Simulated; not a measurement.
Results of a calculation; reference values are marked as such.
All-electron atom: Re14+ in [Kr] 4d10 4f13 5s1 5p1 (not the ground configuration). Level of theory: Dirac Kohn-Sham, PBE, spin-unpolarised, spherical densities, finite nucleus; open shells are shared between the two j in proportion to 2j + 1; Fermi nuclear charge, rms radius 5.3698 fm (a radial shooting solver on a logarithmic mesh with Libxc functionals).

Unscreened Slater integrals over Kohn-Sham orbitals (cm^-1). Large and small components are both included.

\begin{tabular}{lr}
integral & value \\ \hline
F0(5p3/2,5p3/2) & 190090 \\
F2(5p3/2,5p3/2) & 103610 \\
F0(5p3/2,5p1/2) & 195190 \\
G2(5p3/2,5p1/2) & 104360 \\
F0(5p3/2,4f7/2) & 230050 \\
F2(5p3/2,4f7/2) & 77489 \\
G2(5p3/2,4f7/2) & 29175 \\
G4(5p3/2,4f7/2) & 25466 \\
F0(5p3/2,4f5/2) & 230490 \\
F2(5p3/2,4f5/2) & 76880 \\
G2(5p3/2,4f5/2) & 28563 \\
G4(5p3/2,4f5/2) & 25006 \\
F0(5p1/2,5p1/2) & 200980 \\
F0(5p1/2,4f7/2) & 240740 \\
G4(5p1/2,4f7/2) & 29895 \\
F0(5p1/2,4f5/2) & 241230 \\
G2(5p1/2,4f5/2) & 34523 \\
F0(4f7/2,4f7/2) & 372270 \\
F2(4f7/2,4f7/2) & 185870 \\
F4(4f7/2,4f7/2) & 118550 \\
F6(4f7/2,4f7/2) & 85856 \\
F0(4f7/2,4f5/2) & 374280 \\
F2(4f7/2,4f5/2) & 186760 \\
F4(4f7/2,4f5/2) & 119090 \\
G2(4f7/2,4f5/2) & 185940 \\
G4(4f7/2,4f5/2) & 118600 \\
G6(4f7/2,4f5/2) & 85893 \\
F0(4f5/2,4f5/2) & 376320 \\
F2(4f5/2,4f5/2) & 187690 \\
F4(4f5/2,4f5/2) & 119670 \\
\end{tabular}

Time and hardware: the run behind this took 0.13 s (wall time) on one thread (processor not recorded).
